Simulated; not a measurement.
Ionisation ladder of barium, from Ba XLV to Ba LVI. Each ion is in the ground configuration listed by NIST, and IE = E(next ion) - E(this ion), with E = 0 for the bare nucleus. Method: non-relativistic Kohn-Sham, PBE, spin-polarised, spherical densities, point nucleus; open shells are filled with parallel spins first (spin-orbit coupling, left out, can overturn this in heavy ions); relativity is left out, which matters for an element this heavy; computed with a radial shooting solver on a logarithmic mesh with Libxc functionals.

[
 {"species": "Ba XLV", "configuration": "[Ne] 3s2", "E (hartree)": "-6050.0243", "IE, Delta-SCF (eV)": "3413.0", "IE, NIST (eV)": "3546", "kind": "theory", "error (eV)": "-133.0"},
 {"species": "Ba XLVI", "configuration": "[Ne] 3s1", "E (hartree)": "-5924.5993", "IE, Delta-SCF (eV)": "3502.4", "IE, NIST (eV)": "3640", "kind": "theory", "error (eV)": "-137.6"},
 {"species": "Ba XLVII", "configuration": "[Ne]", "E (hartree)": "-5795.8880", "IE, Delta-SCF (eV)": "8290.8", "IE, NIST (eV)": "8326", "kind": "theory", "error (eV)": "-35.2"},
 {"species": "Ba XLVIII", "configuration": "[He] 2s2 2p5", "E (hartree)": "-5491.2059", "IE, Delta-SCF (eV)": "8520.0", "IE, NIST (eV)": "8565", "kind": "theory", "error (eV)": "-45.0"},
 {"species": "Ba XLIX", "configuration": "[He] 2s2 2p4", "E (hartree)": "-5178.1010", "IE, Delta-SCF (eV)": "8745.6", "IE, NIST (eV)": "8831", "kind": "theory", "error (eV)": "-85.4"},
 {"species": "Ba L", "configuration": "[He] 2s2 2p3", "E (hartree)": "-4856.7069", "IE, Delta-SCF (eV)": "9053.3", "IE, NIST (eV)": "9077", "kind": "theory", "error (eV)": "-23.7"},
 {"species": "Ba LI", "configuration": "[He] 2s2 2p2", "E (hartree)": "-4524.0050", "IE, Delta-SCF (eV)": "9291.0", "IE, NIST (eV)": "9739", "kind": "theory", "error (eV)": "-448.0"},
 {"species": "Ba LII", "configuration": "[He] 2s2 2p1", "E (hartree)": "-4182.5677", "IE, Delta-SCF (eV)": "9524.7", "IE, NIST (eV)": "10023", "kind": "theory", "error (eV)": "-498.3"},
 {"species": "Ba LIII", "configuration": "[He] 2s2", "E (hartree)": "-3832.5411", "IE, Delta-SCF (eV)": "9849.6", "IE, NIST (eV)": "10376", "kind": "theory", "error (eV)": "-526.4"},
 {"species": "Ba LIV", "configuration": "[He] 2s1", "E (hartree)": "-3470.5765", "IE, Delta-SCF (eV)": "10072.0", "IE, NIST (eV)": "10616.4", "kind": "theory", "error (eV)": "-544.5"},
 {"species": "Ba LV", "configuration": "[He]", "E (hartree)": "-3100.4389", "IE, Delta-SCF (eV)": "41710", "IE, NIST (eV)": "43485.4", "kind": "theory", "error (eV)": "-1775.8"},
 {"species": "Ba LVI", "configuration": "1s1", "E (hartree)": "-1567.6395", "IE, Delta-SCF (eV)": "42658", "IE, NIST (eV)": "44561.6", "kind": "theory", "error (eV)": "-1904.0"}
]

Reference values: NIST Atomic Spectra Database (exp. = measured, semi-emp. = semi-empirical, theory = theoretical value adopted there). The ionisation energy per charge of the ion left behind rises most, in proportion, at Ba LV ([He]), from 186.52 to 758.36 eV. Relativity is left out here, which matters for elements this heavy. Open shells are spherical and high-spin; term and fine-structure splittings are not resolved.

Timing: 12 timed runs behind this took 0.04 to 0.09 s of wall time each (median 0.06 s), on one thread (processor not recorded).
